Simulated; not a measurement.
Reactions of CH6F2OSSi2, SMILES `CO[SiH](F)S[SiH2]F`.

Computed with an electronic-structure code on PBE0-D4/def2-TZVP structures; ΔE is electronic, products minus reactants. CCSD(T)/CBS is the MP2 limit (def2-TZVPP, def2-QZVPP) plus CCSD(T) − MP2 in def2-TZVPP, frozen cores. This one scheme is used for every species. DFT in def2-TZVPP. For Ge outer-core shells are correlated without core-valence functions, which leaves a few kJ/mol of doubt a bond. Scalar relativity is left out up to krypton. Each species was taken in one conformer, which may not be the lowest.

| reaction | ωB97X-V (kJ/mol) | CCSD(T)/CBS(def2) (kJ/mol) |
| --- | --- | --- |
| `CO[SiH](F)S[SiH2]F` + CH₃OH → `CO[SiH2]F` + `CO[SiH](F)S` | -43 | -41 |
| `CO[SiH](F)S[SiH2]F` + `BC(=C)O` → `BC(=C)O[SiH2]F` + `CO[SiH](F)S` | -26 | -26 |
| `CO[SiH](F)S[SiH2]F` + `O[SiH2]O[SiH2]Cl` → `CO[SiH](F)O[SiH2]Cl` + `O[SiH2]S[SiH2]F` | -9 | -10 |
| `CO[SiH](F)S[SiH2]F` + `C[SiH](F)F` → `F[SiH2]C[SiH](F)F` + `CO[SiH](F)S` | 62 | 63 |
| `CO[SiH](F)S[SiH2]F` + `N[SiH](O)O` → `O[SiH](O)N[SiH2]F` + `CO[SiH](F)S` | -9 | -7 |
| `CO[SiH](F)S[SiH2]F` + `O[SiH2]O` → `O[SiH2]O[SiH2]F` + `CO[SiH](F)S` | -55 | -56 |
| `CO[SiH](F)S[SiH2]F` + `C[NH][GeH3]` → `C[N]([GeH3])[SiH2]F` + `CO[SiH](F)S` | -12 | -13 |

Largest T1 diagnostic: 0.013, for `BC(=C)O`.

Wall times of runs on species here: PBE0-D4/def2-TZVP vibrational analysis (13 runs), 27 s to 6.5 min each. They ran on 2 to 4 threads of various AMD EPYC, Arm Neoverse and Intel Xeon processors (where recorded), plus one NVIDIA H100 GPU for one of the runs. Some shared hosts and GPUs; development build.
